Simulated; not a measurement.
Polarisability of the barium ion Ba8+, [Kr] 4d10 5s2, at imaginary frequency. Method: scalar-relativistic Kohn-Sham, LDA (Slater exchange, Perdew-Wang correlation), spin-polarised, spherical densities, finite nucleus; Fermi nuclear charge, rms radius 4.8378 fm; computed with a radial shooting solver on a logarithmic mesh with Libxc functionals. Response by self-consistent Sternheimer equations with the Hartree and adiabatic LDA kernel, the relativistic mass of each level held fixed and spin-orbit coupling left out.

| w (hartree) | alpha1(iw) (bohr^3) | alpha2(iw) (bohr^5) |
|---|---|---|
| 0.00266 | 2.995 | 3.675 |
| 0.0143 | 2.994 | 3.675 |
| 0.0360 | 2.990 | 3.674 |
| 0.0697 | 2.978 | 3.670 |
| 0.118 | 2.947 | 3.659 |
| 0.186 | 2.880 | 3.637 |
| 0.280 | 2.748 | 3.589 |
| 0.413 | 2.516 | 3.493 |
| 0.605 | 2.160 | 3.308 |
| 0.892 | 1.704 | 2.969 |
| 1.35 | 1.237 | 2.411 |
| 2.12 | 0.8389 | 1.662 |
| 3.59 | 0.5114 | 0.9224 |
| 6.94 | 0.2320 | 0.3897 |
| 17.5 | 0.05868 | 0.09128 |

Static values: alpha1 = 2.995 bohr^3 (0.4438 angstrom^3; uncoupled 5.259), alpha2 = 3.675 bohr^5, alpha3 = 9.783 bohr^7. C6 = 8.040, C8 = 62.52, triple-dipole C9 = 15.98 atomic units. One-pole (London) frequency 4 C6 / (3 alpha1^2) = 1.195 hartree, against 4.601 for minus the highest occupied eigenvalue.

Cost: the run behind this took 1.2 s on one thread (processor not recorded).
